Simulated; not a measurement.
Computed with an electronic-structure code on PBE0-D4/def2-TZVP structures; ΔE is electronic, products minus reactants. CCSD(T)/CBS is the MP2 limit (def2-TZVPP, def2-QZVPP) plus CCSD(T) − MP2 in def2-TZVPP, frozen cores. This one scheme is used for every species. DFT in def2-TZVPP. One conformer a species, not always the lowest.

Reaction (ligand exchange at the Si–N bond): `N[SiH2]CO` + H–F → `OC[SiH2]F` + NH₃

```
           level  ΔE (kJ/mol)
         BLYP-D4        -83.9
   CCSD/def2-SVP        -80.4
CCSD(T)/def2-SVP        -78.8
  MP2/def2-TZVPP        -78.1
```

Problem. What does CCSD(T)/CBS give? (Estimate.)

Solution. The calculation gave: -80.3 kJ/mol. The listed levels differ from it by -3.6, -0.1, 1.5, 2.2 kJ/mol.

Largest T1 diagnostic among the species: 0.011.

In def2-TZVPP, CCSD(T) changes the Hartree–Fock value by +19.4 kJ/mol (the triples alone add +2.8 kJ/mol) and MP2 changes it by +21.8 kJ/mol. The D4 term adds +6.5 kJ/mol with B3LYP and +3.5 kJ/mol with PBE0; it sums over pairs of atoms, weighted by their polarisabilities, and B3LYP, whose exchange is more repulsive, gets the larger term. Leaving LDA and LC-ωPBE aside and taking each functional with its dispersion term where it has one, the values, not all of them listed here, spread over 16.8 kJ/mol, from B97M-V to revPBE-D4. LDA lies +12.2 kJ/mol from PBE without D4.

B3LYP here is the variant with VWN-RPA as its local correlation; programs differ in this.

CCSD(T)/CBS has its own doubt, a few kJ/mol and more with outer-core shells, so smaller differences from it don't rank the levels.

Wall times of runs on species here (2 to 11 atoms): BLYP-D4/def2-TZVPP single point (4 runs), 0.15 to 3 s each; PBE-D4/def2-TZVPP single point (4 runs), 0.2 to 3.6 s each; B97M-V/def2-TZVPP single point (4 runs), 0.45 to 14 s each; PBE0-D4/def2-TZVP vibrational analysis (4 runs), 1.2 s to 3.1 min each. They ran on 2 threads of AMD EPYC 7R13 or Arm Neoverse V1 (where recorded). Some hosts were shared, and the program was a development build.
